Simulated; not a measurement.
Program: an electronic-structure code. Geometries: PBE0-D4/def2-TZVP. ΔE: electronic, gas phase. CBS: MP2 limit from def2 TZ/QZ plus the TZ coupled-cluster correction, frozen cores. This one scheme is used for every species. DFT in def2-TZVPP. HSE06 is defined as in plane-wave codes. Each species was taken in one conformer, which may not be the lowest.

Reaction (formal exchange of groups at the Al–N bond): `C#[C][Al]([NH2])[F]` + CH₄ → `C#[C][Al]([CH3])[F]` + NH₃

```json
{"level": "LDA (SPW92)", "ΔE (kcal/mol)": "21.7", "difference from CCSD(T)/CBS": "-1.2"}
{"level": "BLYP-D4", "ΔE (kcal/mol)": "23.1", "difference from CCSD(T)/CBS": "0.2"}
{"level": "PBE0-D4", "ΔE (kcal/mol)": "21.7", "difference from CCSD(T)/CBS": "-1.2"}
{"level": "r2SCAN0-D4", "ΔE (kcal/mol)": "23.2", "difference from CCSD(T)/CBS": "0.3"}
{"level": "BHLYP-D4", "ΔE (kcal/mol)": "24.2", "difference from CCSD(T)/CBS": "1.3"}
{"level": "PBE-QIDH", "ΔE (kcal/mol)": "22.8", "difference from CCSD(T)/CBS": "-0.1"}
{"level": "HSE06", "ΔE (kcal/mol)": "21.7", "difference from CCSD(T)/CBS": "-1.2"}
{"level": "CCSD/def2-SVP", "ΔE (kcal/mol)": "24.6", "difference from CCSD(T)/CBS": "1.7"}
{"level": "HF/def2-QZVPP", "ΔE (kcal/mol)": "25.2", "difference from CCSD(T)/CBS": "2.3"}
{"level": "CCSD/CBS(def2)", "ΔE (kcal/mol)": "23.2", "difference from CCSD(T)/CBS": "0.3"}
{"level": "CCSD(T)/CBS", "ΔE (kcal/mol)": "22.9", "difference from CCSD(T)/CBS": "0"}
```

Largest T1 diagnostic among the species: 0.013.

From BLYP to BHLYP (50 % exact exchange), in def2-TZVPP and without D4, ΔE moves by +1.3 kcal/mol. Leaving LDA and LC-ωPBE aside and taking each functional with its dispersion term where it has one, the values, not all of them listed here, spread over 3.0 kcal/mol, from PBE-D4 to BHLYP-D4.

CCSD(T)/CBS has its own doubt, a few kJ/mol and more with outer-core shells, so smaller differences from it don't rank the levels.

Wall times of runs on species here (4 to 9 atoms): BLYP-D4/def2-TZVPP single point (4 runs), 0.25 to 2.4 s each; PBE0-D4/def2-TZVPP single point (4 runs), 0.25 to 3.3 s each; BHLYP-D4/def2-TZVPP single point (4 runs), 0.25 to 3.3 s each; CCSD(T)/def2-QZVPP single point (2 runs), 4.8 to 10 s each; MP2/def2-QZVPP single point (2 runs), 20 to 21 s each; PBE0-D4/def2-TZVP vibrational analysis (4 runs), 1.7 s to 2.6 min each. They ran on 2 threads of AMD EPYC 7R13 or Arm Neoverse V2 (where recorded). Some hosts were shared, so the times are rough. The program was a development build.
